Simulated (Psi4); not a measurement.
sodium atom (Na), doublet.

Here is a job for Psi4.
```
memory 2 GB

molecule mol {
0 2
Na    0.000000    0.000000    0.000000
}

set {
  basis cc-pvtz
  reference uks
}

energy('svwn')
print_variables()
```

Problem. What is the computed <S^2> (SVWN/cc-pVTZ run with Psi4 1.11)?

Solution. 0.750

Problem. What total energy does SVWN/cc-pVTZ give?

Solution. -161.6565 Eh. Psi4's `svwn` takes the RPA fit of VWN correlation, which gives lower total energies than the fit to Monte Carlo data (VWN5) that some codes call SVWN.

These values belong to the state on which the SCF converged, which isn't shown to be the lowest.
